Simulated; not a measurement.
Species: the boron ion B4+. Configuration: 1s0.75 2p0.25 (fractional occupations, a model configuration).

Calculated with a radial shooting solver on a logarithmic mesh with Libxc functionals: scalar-relativistic Kohn-Sham, B86b exchange with PBE correlation, spin-polarised, spherical densities, point nucleus; open shells are filled with parallel spins first.

Energy parts (hartree):
| part | energy |
|---|---|
| total | -10.21796 |
| kinetic | 10.22025 |
| electron-nucleus | -20.37562 |
| Hartree | 1.12536 |
| exchange-correlation | -1.18795 |

Orbitals (lengths in bohr, moments of r in powers of bohr; r(max) is where P^2 peaks):
orbital  occ.  eigenvalue (hartree)  r(max)     <r>   <r^2>
1s up    0.75             -11.71165  0.1975  0.2984  0.1191
2p up    0.25              -2.49562  0.8515   1.074   1.391

The highest occupied level is 2p up at -67.909 eV. Spin moment in Bohr magnetons: 1.

Time and hardware: the run behind this took 0.05 s (wall time) on one thread (processor not recorded).
